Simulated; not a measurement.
A geometry optimisation was started from the structure below. CH8OSi2 (intended: SMILES C[SiH2][SiH2]O), H11 moved onto C1.

```xyz
12

C     -1.2697     0.7772     0.2152
Si    -0.4794    -0.8772    -0.1327
Si     1.7223    -0.6045    -0.3805
O      2.3772     0.0645     1.0575
H     -2.3641     0.6449     0.3389
H     -1.0734     1.4658    -0.6322
H     -0.8407     1.2032     1.1453
H     -0.7365    -1.7891     0.9916
H     -1.0457    -1.4418    -1.3664
H      1.9749     0.3069    -1.5065
H     -1.6085     0.0849    -0.5974
H      3.3437     0.1653     0.8673
```
Charge 0, spin multiplicity 1.

Task: What does the optimisation end at, by B3LYP (VWN5)/def2-TZVP, restricted?

Result: After 61 energy evaluations the energy has fallen by 436.0 kJ/mol and it ends as separated H4OSi2 + CH4 (closest contact Si2···H11 4.9 Å), SMILES C.O[SiH]=[SiH2]. Against the start: No longer counted as bonds: C1–Si2 (1.87 → 5.95 Å), Si2–H11 (1.55 → 4.86 Å). The end point (C1): no bound minimum reached, the pieces drift apart (imaginary modes left, in cm⁻¹: 21i, too soft to mark a true saddle point).

Final geometry:
```xyz
12

C     -2.8341     2.2760     0.4275
Si     0.7170    -2.4212    -0.4252
Si     2.4917    -1.1134    -0.7051
O      3.3058    -0.3128     0.4804
H     -3.8877     2.0009     0.3928
H     -2.6349     3.0441    -0.3193
H     -2.5920     2.6612     1.4175
H      0.9945    -3.3400     0.7189
H      0.6801    -3.2431    -1.6707
H      2.6439    -0.2353    -1.8899
H     -2.2225     1.3989     0.2189
H      3.3383    -0.7152     1.3542
```

Another start of this set ends 170.3 kJ/mol lower at this level (the intended structure, SMILES C[SiH2][SiH2]O; C1). Distances between the pieces and their soft modes are only loosely converged. Bonds are judged by distance (1.2 times the sum of covalent radii, 1.32 for bridging hydrogen, 1.5 where pieces are held stiffly; atoms across a flat four-ring of two O, N, S or halogen bridges, and doubly bridged s-block atoms, are not joined).
